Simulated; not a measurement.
Og, configuration [Rn] 5f14 6d10 7s2 7p6 (a chosen configuration; the ground configuration is not known). Calculated with a radial shooting solver on a logarithmic mesh with Libxc functionals: Dirac Kohn-Sham, PBE, spin-unpolarised, spherical densities, finite nucleus; Fermi nuclear charge, rms radius 6.14 fm (estimated from 0.836 A^(1/3) + 0.57 fm).

Radial electron density D(r) = 4 pi r^2 rho(r):

| r (bohr) | D(r) (e/bohr) |
|---|---|
| 0.001114 | 116.2 |
| 0.001296 | 131.1 |
| 0.001521 | 147.6 |
| 0.001785 | 164.5 |
| 0.002095 | 181.1 |
| 0.002458 | 196.8 |
| 0.002885 | 210.6 |
| 0.003386 | 221.7 |
| 0.003973 | 228.9 |
| 0.004662 | 231.6 |
| 0.005471 | 229.3 |
| 0.006421 | 222.4 |
| 0.007535 | 212.0 |
| 0.008772 | 201.0 |
| 0.01029 | 191.1 |
| 0.01208 | 186.3 |
| 0.01418 | 189.2 |
| 0.01664 | 200.2 |
| 0.01952 | 216.7 |
| 0.02291 | 232.8 |
| 0.02688 | 241.3 |
| 0.03155 | 237.5 |
| 0.03702 | 223.1 |
| 0.04345 | 207.5 |
| 0.05099 | 203.1 |
| 0.05983 | 216.1 |
| 0.06965 | 236.9 |
| 0.08174 | 248.9 |
| 0.09592 | 235.7 |
| 0.1126 | 203.9 |
| 0.1321 | 179.6 |
| 0.155 | 181.3 |
| 0.1819 | 196.1 |
| 0.2135 | 191.5 |
| 0.2505 | 155.4 |
| 0.294 | 111.0 |
| 0.345 | 87.45 |
| 0.4049 | 85.91 |
| 0.4751 | 85.84 |
| 0.5531 | 75.26 |
| 0.6491 | 57.53 |
| 0.7617 | 42.06 |
| 0.8939 | 31.71 |
| 1.049 | 24.46 |
| 1.231 | 18.46 |
| 1.445 | 13.37 |
| 1.695 | 9.364 |
| 1.989 | 6.422 |
| 2.334 | 4.323 |
| 2.74 | 2.820 |
| 3.215 | 1.735 |
| 3.743 | 1.004 |
| 4.392 | 0.4995 |
| 5.154 | 0.2139 |
| 6.048 | 0.07667 |
| 7.098 | 0.02210 |
| 8.329 | 0.004892 |
| 9.775 | 0.0007980 |

D(r) has 5 maxima, at r = 0.00470, 0.0278, 0.0817, 0.194, 0.442 bohr, and minima at 0.0124, 0.0490, 0.141, 0.377 bohr, inside which lie 2.36, 10.38, 30.20, 63.88 electrons.

Timing: the run behind this needed 0.27 s of wall time on one thread (processor not recorded).
